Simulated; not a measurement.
Born–Oppenheimer molecular dynamics of C₄H₁₀OSi (16 atoms, charge 0, multiplicity 1). It goes on from the last frame of an earlier run, with new velocities.

Method: RKS BLYP/STO-3G.

- ensemble: NVE (velocity Verlet)
- time step: 0.5 fs
- steps asked: 190
- starting velocities drawn for: 200 K
- seed: 874860

Frames 1 fs apart, positions in Å, forces in eV/Å.

Velocities at 40 fs (Å/ps):

```
C 0.12 -7.53 -3.14
C 2.12 0.50 0.03
C -1.69 2.27 1.51
C 3.04 -2.67 -0.89
Si -0.40 0.47 -2.61
O -1.34 0.26 0.46
H 4.56 9.57 25.47
H 10.69 35.02 10.38
H 14.66 3.39 34.15
H 0.47 -0.89 -2.02
H -21.31 -0.04 5.04
H 4.70 13.86 3.30
H -8.14 1.90 -4.84
H 0.58 5.59 16.70
H -13.25 3.84 15.36
H -3.48 -0.80 -8.40
```

```xyz
16
Properties=species:S:1:pos:R:3:forces:R:3 time_fs=40 energy_less_start_eV=0.016 T=192
C 0.634 0.080 2.009 -0.61 1.69 0.31
C 0.674 0.300 0.416 0.66 -1.08 0.97
C 0.695 -1.081 -0.418 1.92 1.87 -1.04
C -0.223 -0.675 -1.659 -0.90 0.08 -0.19
Si -0.740 0.888 -0.708 0.32 -0.50 0.24
O -2.372 0.798 -0.160 0.18 -0.55 -0.11
H 1.666 0.082 2.480 -0.65 -0.64 -0.56
H 0.002 -0.812 2.362 0.86 1.05 -0.55
H 0.182 1.048 2.423 0.09 -1.16 -0.04
H 1.615 0.876 0.176 -0.55 -0.21 0.14
H 0.291 -1.860 0.204 -0.50 -1.29 0.41
H 1.756 -1.281 -0.711 -0.43 -0.60 0.05
H 0.251 -0.562 -2.680 -0.11 -0.25 0.96
H -1.116 -1.342 -1.728 0.42 -0.11 -0.34
H -0.503 2.227 -1.153 0.16 0.81 -0.64
H -2.486 1.807 -0.059 -0.86 0.87 0.39
16
Properties=species:S:1:pos:R:3:forces:R:3 time_fs=41 energy_less_start_eV=0.031 T=183
C 0.634 0.074 2.006 0.36 3.14 0.66
C 0.677 0.300 0.416 0.41 -1.06 1.02
C 0.694 -1.078 -0.417 1.69 1.32 -0.66
C -0.220 -0.678 -1.660 -0.92 0.31 0.00
Si -0.740 0.889 -0.710 0.29 -0.46 0.34
O -2.373 0.798 -0.160 0.18 -0.44 -0.10
H 1.667 0.088 2.503 -0.88 -0.77 -0.87
H 0.016 -0.773 2.370 0.16 -0.08 -0.28
H 0.197 1.046 2.457 0.09 -1.32 -0.42
H 1.613 0.874 0.175 -0.43 -0.14 0.13
H 0.268 -1.866 0.210 -0.11 -0.76 -0.02
H 1.759 -1.270 -0.708 -0.48 -0.70 0.08
H 0.242 -0.561 -2.680 -0.03 -0.28 0.82
H -1.113 -1.337 -1.713 0.28 -0.23 -0.41
H -0.516 2.235 -1.141 0.19 0.80 -0.66
H -2.494 1.811 -0.066 -0.81 0.71 0.36
16
Properties=species:S:1:pos:R:3:forces:R:3 time_fs=42 energy_less_start_eV=0.060 T=167
C 0.635 0.070 2.003 1.29 4.30 0.62
C 0.680 0.300 0.418 0.03 -1.07 1.07
C 0.695 -1.074 -0.417 1.17 0.57 -0.14
C -0.218 -0.680 -1.661 -0.96 0.50 0.40
Si -0.741 0.889 -0.713 0.29 -0.17 0.38
O -2.374 0.798 -0.160 0.08 0.01 -0.05
H 1.660 0.087 2.517 -0.79 -0.86 -1.02
H 0.032 -0.735 2.376 -0.70 -1.38 0.10
H 0.213 1.031 2.486 -0.01 -1.13 -0.66
H 1.607 0.871 0.174 -0.18 -0.01 0.10
H 0.244 -1.878 0.217 0.35 -0.07 -0.52
H 1.757 -1.266 -0.704 -0.37 -0.78 0.06
H 0.233 -0.563 -2.673 0.16 -0.26 0.45
H -1.108 -1.334 -1.702 0.11 -0.36 -0.46
H -0.527 2.250 -1.135 0.19 0.55 -0.61
H -2.509 1.821 -0.069 -0.66 0.17 0.29
16
Properties=species:S:1:pos:R:3:forces:R:3 time_fs=43 energy_less_start_eV=0.093 T=149
C 0.636 0.069 2.001 1.70 4.57 0.40
C 0.682 0.298 0.420 -0.37 -1.07 1.07
C 0.696 -1.070 -0.416 0.59 -0.10 0.29
C -0.217 -0.682 -1.662 -1.02 0.62 0.89
Si -0.741 0.889 -0.715 0.29 0.29 0.38
O -2.376 0.798 -0.159 -0.06 0.52 0.01
H 1.645 0.078 2.521 -0.39 -0.88 -0.98
H 0.040 -0.710 2.382 -1.27 -2.21 0.32
H 0.229 1.005 2.509 -0.22 -0.60 -0.71
H 1.599 0.868 0.175 0.11 0.15 0.05
H 0.223 -1.892 0.218 0.72 0.50 -0.87
H 1.752 -1.269 -0.699 -0.15 -0.82 0.00
H 0.226 -0.568 -2.661 0.39 -0.21 -0.05
H -1.102 -1.335 -1.696 -0.04 -0.46 -0.48
H -0.536 2.270 -1.135 0.17 0.15 -0.50
H -2.530 1.832 -0.069 -0.44 -0.44 0.19
16
Properties=species:S:1:pos:R:3:forces:R:3 time_fs=44 energy_less_start_eV=0.073 T=160
C 0.639 0.071 2.000 1.18 3.51 0.27
C 0.685 0.295 0.423 -0.69 -0.99 1.00
C 0.698 -1.065 -0.415 0.11 -0.55 0.50
C -0.217 -0.684 -1.662 -1.10 0.65 1.30
Si -0.741 0.889 -0.717 0.26 0.77 0.37
O -2.377 0.798 -0.159 -0.19 0.85 0.05
H 1.627 0.060 2.517 0.27 -0.86 -0.77
H 0.038 -0.706 2.391 -1.12 -2.07 0.11
H 0.243 0.974 2.526 -0.49 0.19 -0.56
H 1.592 0.866 0.177 0.35 0.27 0.00
H 0.208 -1.901 0.211 0.91 0.82 -0.98
H 1.745 -1.280 -0.694 0.09 -0.80 -0.06
H 0.222 -0.574 -2.650 0.58 -0.14 -0.50
H -1.096 -1.340 -1.694 -0.12 -0.49 -0.46
H -0.543 2.292 -1.139 0.14 -0.28 -0.38
H -2.556 1.839 -0.067 -0.22 -0.89 0.11
16
Properties=species:S:1:pos:R:3:forces:R:3 time_fs=45 energy_less_start_eV=0.008 T=195
C 0.642 0.077 1.998 0.02 1.55 0.27
C 0.687 0.292 0.426 -0.81 -0.79 0.84
C 0.700 -1.061 -0.414 -0.10 -0.77 0.45
C -0.217 -0.685 -1.661 -1.11 0.60 1.42
Si -0.741 0.890 -0.719 0.20 1.18 0.38
O -2.378 0.798 -0.159 -0.25 0.88 0.06
H 1.612 0.034 2.505 1.00 -0.80 -0.45
H 0.025 -0.721 2.401 -0.41 -1.14 -0.43
H 0.252 0.945 2.537 -0.74 1.03 -0.26
H 1.589 0.867 0.178 0.43 0.30 -0.02
H 0.203 -1.902 0.195 0.89 0.83 -0.84
H 1.739 -1.299 -0.690 0.23 -0.71 -0.11
H 0.224 -0.582 -2.643 0.66 -0.08 -0.68
H -1.091 -1.349 -1.696 -0.09 -0.43 -0.42
H -0.549 2.311 -1.147 0.13 -0.65 -0.26
H -2.584 1.838 -0.065 -0.04 -1.01 0.05
16
Properties=species:S:1:pos:R:3:forces:R:3 time_fs=46 energy_less_start_eV=-0.058 T=232
C 0.646 0.084 1.997 -1.08 -0.35 0.38
C 0.688 0.288 0.431 -0.73 -0.45 0.59
C 0.702 -1.058 -0.413 0.02 -0.76 0.16
C -0.219 -0.685 -1.658 -1.00 0.50 1.13
Si -0.741 0.891 -0.721 0.08 1.46 0.42
O -2.379 0.800 -0.158 -0.21 0.58 0.03
H 1.606 0.001 2.489 1.45 -0.69 -0.18
H 0.008 -0.746 2.406 0.36 -0.05 -0.95
H 0.254 0.925 2.546 -0.84 1.58 0.03
H 1.589 0.870 0.179 0.33 0.21 0.01
H 0.205 -1.896 0.171 0.65 0.54 -0.45
H 1.735 -1.325 -0.686 0.23 -0.54 -0.13
H 0.232 -0.590 -2.643 0.56 -0.04 -0.51
H -1.087 -1.363 -1.702 0.01 -0.30 -0.36
H -0.554 2.324 -1.158 0.12 -0.89 -0.17
H -2.612 1.828 -0.062 0.08 -0.80 0.02
16
Properties=species:S:1:pos:R:3:forces:R:3 time_fs=47 energy_less_start_eV=-0.118 T=265
C 0.648 0.090 1.996 -1.63 -1.55 0.70
C 0.688 0.284 0.436 -0.51 -0.04 0.27
C 0.704 -1.055 -0.411 0.44 -0.55 -0.33
C -0.221 -0.685 -1.655 -0.78 0.35 0.56
Si -0.741 0.892 -0.723 -0.08 1.57 0.49
O -2.381 0.801 -0.158 -0.06 0.01 -0.03
H 1.613 -0.039 2.470 1.32 -0.48 -0.10
H -0.006 -0.773 2.403 0.87 0.78 -1.25
H 0.248 0.920 2.555 -0.67 1.58 0.09
H 1.593 0.875 0.181 0.09 0.04 0.06
H 0.214 -1.884 0.143 0.22 -0.01 0.11
H 1.733 -1.355 -0.684 0.09 -0.29 -0.11
H 0.245 -0.599 -2.647 0.32 -0.01 -0.07
H -1.083 -1.380 -1.712 0.15 -0.12 -0.28
H -0.557 2.329 -1.171 0.13 -0.99 -0.12
H -2.640 1.810 -0.059 0.11 -0.30 0.01
16
Properties=species:S:1:pos:R:3:forces:R:3 time_fs=48 energy_less_start_eV=-0.158 T=287
C 0.650 0.096 1.996 -1.57 -2.00 1.22
C 0.689 0.280 0.441 -0.24 0.38 -0.08
C 0.706 -1.053 -0.410 0.96 -0.26 -0.86
C -0.224 -0.685 -1.652 -0.49 0.19 -0.09
Si -0.741 0.894 -0.725 -0.25 1.51 0.61
O -2.382 0.803 -0.157 0.15 -0.68 -0.10
H 1.633 -0.084 2.451 0.66 -0.13 -0.20
H -0.012 -0.792 2.388 1.05 1.23 -1.28
H 0.235 0.930 2.565 -0.24 1.07 -0.11
H 1.597 0.881 0.183 -0.17 -0.14 0.12
H 0.225 -1.873 0.116 -0.29 -0.66 0.71
H 1.732 -1.389 -0.683 -0.10 0.01 -0.08
H 0.262 -0.609 -2.652 0.04 0.04 0.41
H -1.078 -1.397 -1.724 0.27 0.06 -0.18
H -0.560 2.324 -1.184 0.15 -0.93 -0.11
H -2.666 1.789 -0.055 0.07 0.33 0.03
16
Properties=species:S:1:pos:R:3:forces:R:3 time_fs=49 energy_less_start_eV=-0.165 T=291
C 0.650 0.100 1.996 -1.09 -1.91 1.64
C 0.689 0.276 0.446 -0.03 0.74 -0.41
C 0.709 -1.051 -0.409 1.28 -0.18 -1.19
C -0.227 -0.685 -1.648 -0.17 0.03 -0.59
Si -0.740 0.897 -0.726 -0.42 1.29 0.75
O -2.384 0.804 -0.157 0.35 -1.23 -0.17
H 1.659 -0.129 2.430 -0.19 0.29 -0.32
H -0.008 -0.799 2.361 0.92 1.30 -1.09
H 0.221 0.951 2.573 0.28 0.32 -0.41
H 1.600 0.885 0.186 -0.36 -0.27 0.16
H 0.233 -1.868 0.096 -0.66 -1.09 1.12
H 1.731 -1.422 -0.683 -0.24 0.30 -0.05
H 0.279 -0.617 -2.654 -0.20 0.10 0.76
H -1.070 -1.415 -1.739 0.33 0.20 -0.08
H -0.561 2.311 -1.199 0.18 -0.73 -0.15
H -2.692 1.771 -0.051 0.03 0.82 0.03
16
Properties=species:S:1:pos:R:3:forces:R:3 time_fs=50 energy_less_start_eV=-0.161 T=289
C 0.649 0.102 1.998 -0.40 -1.48 1.68
C 0.689 0.272 0.451 0.08 1.01 -0.68
C 0.713 -1.049 -0.410 1.15 -0.54 -1.13
C -0.231 -0.684 -1.645 0.12 -0.08 -0.85
Si -0.741 0.900 -0.727 -0.56 0.92 0.91
O -2.385 0.804 -0.157 0.41 -1.38 -0.18
H 1.683 -0.172 2.406 -0.92 0.70 -0.35
H 0.005 -0.795 2.324 0.51 0.98 -0.70
H 0.209 0.974 2.578 0.71 -0.36 -0.65
H 1.600 0.887 0.190 -0.42 -0.31 0.15
H 0.235 -1.873 0.086 -0.71 -0.99 1.17
H 1.726 -1.453 -0.683 -0.27 0.54 -0.05
H 0.293 -0.625 -2.648 -0.33 0.19 0.87
H -1.059 -1.430 -1.754 0.31 0.28 0.01
H -0.560 2.290 -1.215 0.22 -0.40 -0.22
H -2.717 1.761 -0.048 0.09 0.93 0.01
16
Properties=species:S:1:pos:R:3:forces:R:3 time_fs=51 energy_less_start_eV=-0.149 T=282
C 0.648 0.103 2.002 0.40 -0.78 1.26
C 0.689 0.270 0.455 0.06 1.16 -0.88
C 0.718 -1.047 -0.411 0.57 -1.27 -0.71
C -0.234 -0.684 -1.643 0.35 -0.13 -0.81
Si -0.741 0.903 -0.728 -0.65 0.44 1.06
O -2.386 0.804 -0.157 0.29 -1.11 -0.13
H 1.699 -0.208 2.379 -1.32 1.01 -0.24
H 0.023 -0.781 2.280 -0.17 0.27 -0.17
H 0.204 0.994 2.576 0.97 -0.83 -0.72
H 1.595 0.886 0.196 -0.33 -0.24 0.11
H 0.231 -1.887 0.087 -0.44 -0.40 0.89
H 1.720 -1.478 -0.684 -0.16 0.68 -0.08
H 0.305 -0.631 -2.634 -0.32 0.29 0.72
H -1.045 -1.443 -1.769 0.20 0.28 0.09
H -0.557 2.266 -1.234 0.27 -0.01 -0.33
H -2.742 1.760 -0.044 0.28 0.63 -0.07
```

Of the whole run (95 fs, mean temperature of the second half 254 K): The conserved energy stayed within 0.18 meV per atom of its start (net change -0.027 meV per atom), so the integration is sound. A run of 0.095 ps of so small a system gives no equilibrium averages. Limits of this set-up: minimal basis.

Time of the run: 12 min on 1 thread of Arm Neoverse V1, on a shared host, peak memory 0.1 GiB.
